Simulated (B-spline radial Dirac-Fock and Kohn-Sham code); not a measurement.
**X-ray form factors of actinium in several charge states**

Model: Dirac-Fock orbitals of the configuration average with a finite nucleus. Program: a B-spline atomic structure program.

Configurations: Ac⁵³⁺ [Ar] 3d10 4s2 4p6; Ac⁵⁴⁺ [Ar] 3d10 4s2 4p5; Ac⁵⁶⁺ [Ar] 3d10 4s2 4p3. The first column is f₀ of Ac⁵³⁺, the others are differences from it.

| s (Å⁻¹) | Ac⁵³⁺ | Δ Ac⁵⁴⁺ | Δ Ac⁵⁶⁺ |
| --- | --- | --- | --- |
| 0 | 36.000 | -1.000 | -3.000 |
| 0.05 | 35.975 | -0.998 | -2.993 |
| 0.1 | 35.898 | -0.991 | -2.974 |
| 0.15 | 35.772 | -0.980 | -2.941 |
| 0.2 | 35.597 | -0.965 | -2.895 |
| 0.25 | 35.374 | -0.945 | -2.838 |
| 0.3 | 35.105 | -0.922 | -2.769 |
| 0.35 | 34.792 | -0.895 | -2.689 |
| 0.4 | 34.437 | -0.864 | -2.599 |
| 0.45 | 34.042 | -0.831 | -2.501 |
| 0.5 | 33.612 | -0.795 | -2.394 |
| 0.6 | 32.653 | -0.716 | -2.161 |
| 0.7 | 31.587 | -0.632 | -1.910 |
| 0.8 | 30.438 | -0.544 | -1.650 |
| 0.9 | 29.235 | -0.457 | -1.389 |
| 1 | 28.002 | -0.372 | -1.136 |
| 1.1 | 26.763 | -0.293 | -0.899 |
| 1.2 | 25.537 | -0.220 | -0.681 |
| 1.4 | 23.190 | -0.102 | -0.324 |
| 1.6 | 21.055 | -0.023 | -0.081 |

Values without a named source are computed, but for edge energies of neutral atoms, which are taken from tables.
